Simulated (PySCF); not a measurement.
The numbers below are computed, except where a source is named.
GeBH3O4F

The system: GeBH3O4F, a small molecule (built as: Ge site whose three back bonds go to OH, F, OB(OH)2); neutral, doublet. The structure, one conformer, was relaxed in the gas phase by PBE0-D3(BJ)/def2-SVP. No frequency run checks that it is a minimum.

SMILES: OB(O)[O][Ge]([OH])[F]

Coordinates in Å:
```
Ge1    -0.188   -1.525   -0.027
O2     -1.342   -2.235    1.114
F3     -0.789   -1.865   -1.634
O4     -0.410    0.216    0.238
B5      0.540    1.165   -0.038
O6      1.779    0.769   -0.448
O7      0.250    2.488    0.097
H8     -1.498   -3.172    0.942
H9      2.360    1.515   -0.626
H10    -0.659    2.620    0.383
```

EPR values by unrestricted B3LYP, IGLO-III on B F O, def2-TZVP-core on Ge, pcH-1 on H (-core: s and p functions uncontracted, three tight s functions added).

(1) Predict g and the largest hyperfine couplings. Where does the spin sit?

(2) How do the isotropic couplings move with BHandHLYP?

## Answers

(1) g = 1.9940, 1.9983, 2.0024. The spin sits on Ge1 (71 %, bonded to 1 F + 2 O) by Mulliken populations.
```
atom  isotope  isotropic (MHz)  dipolar, principal values (MHz)
  F3      19F            291.4            -177.8, -175.5, 353.2
 Ge1     73Ge           -519.5                -42.4, 20.7, 21.6
  O2      17O            -30.9                -55.3, 27.2, 28.1
  O4      17O            -27.3                -43.1, 21.3, 21.8
  H8       1H            -12.3                -14.5, -4.1, 18.6
  B5      11B             -4.9                  -1.8, -0.5, 2.3
```

(2) F3 291.4 to 327.3 MHz, Ge1 -519.5 to -553.1 MHz, O2 -30.9 to -36.9 MHz, O4 -27.3 to -33.0 MHz.

Hyperfine couplings lack scalar relativity, which matters from Cu on.

Of two timed runs behind this (inputs of 10 atoms), the shorter needed 4 min of wall time and the longer 4.1 min, on one thread of Arm Neoverse V1. The hosts were shared, so the times are rough.
